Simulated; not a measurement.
All-electron atom: Th32+ in [Kr] 4d10 4f12 (the NIST ground configuration).

Method: non-relativistic Kohn-Sham, PBE, spin-polarised, spherical densities, point nucleus; open shells are filled with parallel spins first (spin-orbit coupling, left out, can overturn this in heavy ions); relativity is left out, which matters for an element this heavy; computed with a radial shooting solver on a logarithmic mesh with Libxc functionals.

Energy parts (eV):
| part | energy |
|---|---|
| total | -649806.43 |
| kinetic | 649707.88 |
| electron-nucleus | -1483174.25 |
| Hartree | 194054.32 |
| exchange-correlation | -10394.38 |

Orbitals (lengths in bohr, moments of r in powers of bohr; <r^-3> diverges for s and p1/2):
\begin{tabular}{lrrrrr}
orbital & occ. & eigenvalue (eV) & <r^-3> & <r^2> & <r^4> \\ \hline
1s up & 1 & -96951.69 & - & 0.0003772 & 3.582e-07 \\
1s down & 1 & -96951.69 & - & 0.0003772 & 3.582e-07 \\
2s up & 1 & -17536.12 & - & 0.005800 & 0.00005620 \\
2s down & 1 & -17535.92 & - & 0.005800 & 0.00005620 \\
2p up & 3 & -16986.73 & 26280 & 0.004261 & 0.00003487 \\
2p down & 3 & -16986.62 & 26280 & 0.004260 & 0.00003487 \\
3s up & 1 & -5091.712 & - & 0.03494 & 0.001805 \\
3s down & 1 & -5088.480 & - & 0.03492 & 0.001804 \\
3p up & 3 & -4825.032 & 5943 & 0.03190 & 0.001568 \\
3p down & 3 & -4822.116 & 5948 & 0.03188 & 0.001566 \\
3d up & 5 & -4327.922 & 1079 & 0.02417 & 0.001004 \\
3d down & 5 & -4325.859 & 1080 & 0.02414 & 0.001002 \\
4s up & 1 & -1930.370 & - & 0.1523 & 0.03251 \\
4s down & 1 & -1927.214 & - & 0.1524 & 0.03258 \\
4p up & 3 & -1807.708 & 1598 & 0.1521 & 0.03304 \\
4p down & 3 & -1804.532 & 1594 & 0.1523 & 0.03312 \\
4d up & 5 & -1580.386 & 269.1 & 0.1489 & 0.03314 \\
4d down & 5 & -1577.084 & 268.4 & 0.1491 & 0.03325 \\
4f up & 7 & -1269.745 & 70.34 & 0.1341 & 0.02990 \\
4f down & 5 & -1265.925 & 70.21 & 0.1344 & 0.03009 \\
5s up & 0 & -994.3994 & - & 0.5119 & 0.3507 \\
5s down & 0 & -993.1219 & - & 0.5127 & 0.3518 \\
5p up & 0 & -939.9115 & 549.8 & 0.5309 & 0.3800 \\
5p down & 0 & -938.6595 & 548.2 & 0.5318 & 0.3813 \\
\end{tabular}

The highest occupied level is 4f down at -1265.9 eV. Virial ratio -V/T = 2.00015.

The calculation behind this needed 0.16 s on one thread (processor not recorded).
